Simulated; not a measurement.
A set of 12 reactions (hydrolysis), with CCSD(T)/CBS values in kJ/mol:

```
                                                         reaction      ΔE
                      `N[SiH](Cl)BF` + H₂O → `N[SiH](Cl)BO` + H–F    -6.4
   `C[N](C)[Ga]([NH2])[OH]` + H₂O → `[NH2][Ga]([OH])[OH]` + `CNC`   -20.1
 `[SiH3][O][Mg][O][SiH3]` + H₂O → `[OH][Mg][O][SiH3]` + `O[SiH3]`    43.1
 `C#[C][Ti]([F])([F])[F]` + H₂O → `C#[C][Ti]([OH])([F])[F]` + H–F    32.7
`[OH][W](=[S])(=[S])[Cl]` + H₂O → `[OH][W]([OH])(=[S])=[S]` + HCl    33.7
                      `FCB1N[SiH2]1` + H₂O → `OB1N[SiH2]1` + `CF`  -100.9
      `C[SiH](N)[GeH2][NH2]` + H₂O → `[NH2][GeH2][SiH](N)O` + CH₄  -104.4
            `O[SiH2][BH][GeH3]` + H₂O → `O[BH][GeH3]` + `O[SiH3]`  -151.4
                                 `C/C=C/I` + H₂O → `C/C=C/O` + HI    30.4
      `C[N](C)[Ga]([F])[SH]` + H₂O → `C[N](C)[Ga]([OH])[F]` + H₂S    37.9
            `C[SiH](F)N[SiH2]O` + H₂O → `O[SiH2]N[SiH](O)F` + CH₄  -109.9
                         `ClB(Cl)[SeH]` + H₂O → `OB(Cl)Cl` + H₂Se   -61.3
```

Gas-phase electronic energies from the program, PBE0-D4/def2-TZVP geometries. CBS: MP2 limit from def2 TZ/QZ plus the TZ coupled-cluster correction, frozen cores. This one scheme is used for every species. Double bonds are as drawn, so ΔE can hold a change between cis and trans. Functionals use def2-TZVPP. def2 core potentials past Kr. For Ga, Ge, I, Mg, Se, Ti, W outer-core shells are correlated without core-valence functions, which leaves a few kJ/mol of doubt a bond. Scalar relativity is left out up to krypton. Each species was taken in one conformer, which may not be the lowest.

(1) Give the mean, mean absolute and largest difference (level minus CCSD(T)/CBS, kJ/mol) for: PBE-D4, r2SCAN-D4, PBE0-D4, ωB97X-V, B2PLYP, PBE, r2SCAN, HF/def2-TZVPP, SCS-MP2/def2-TZVPP, HF/def2-QZVPP, MP2/def2-QZVPP, SCS-MP2/def2-QZVPP, HF/CBS(def2), CCSD/CBS(def2). (Estimate.)

The largest T1 diagnostic in the set is 0.023, for `C#[C][Ti]([OH])([F])[F]` (customary mark 0.02).

CCSD(T)/CBS is a level of theory with its own doubt, and the functionals carry their triple-zeta basis error, so these figures describe this set and don't rank the functionals.

## Answers

(1) The calculation gave: 
```tsv
level	mean	mean absolute	largest
PBE-D4	-0.6	5.6	-16.0
r2SCAN-D4	-4.8	7.3	-17.9
PBE0-D4	-1.2	5.0	-16.1
ωB97X-V	-6.3	8.5	-19.3
B2PLYP	-7.5	9.1	-14.6
PBE	-3.3	6.5	-19.3
r2SCAN	-5.5	8.2	-18.6
HF/def2-TZVPP	-14.8	18.2	-32.1
SCS-MP2/def2-TZVPP	-4.5	6.2	-13.5
HF/def2-QZVPP	-14.7	18.3	-32.8
MP2/def2-QZVPP	0.8	4.5	18.5
SCS-MP2/def2-QZVPP	-2.5	5.0	-10.7
HF/CBS(def2)	-14.6	18.3	-32.8
CCSD/CBS(def2)	-1.6	2.0	-4.3
```

Wall-clock times of runs on species here (2 to 15 atoms): PBE-D4/def2-TZVPP single point (34 runs), 0.2 to 15 s each on 2 to 4 threads, plus one NVIDIA H100 GPU for 7 of the runs; CCSD(T)/def2-QZVPP single point (9 runs), 0.75 to 16 s each on 2 threads, plus one NVIDIA H100 GPU for one of the runs; MP2/def2-QZVPP single point (25 runs), 3.9 to 52 s each on 2 to 4 threads, plus one NVIDIA H100 GPU for 7 of the runs; PBE0-D4/def2-TZVP vibrational analysis (25 runs), 0.8 s to 4.6 min each on 2 to 4 threads. They ran on various AMD EPYC, Arm Neoverse and Intel Xeon processors (where recorded). Some hosts and some GPUs were shared with other jobs. The program was a development build.
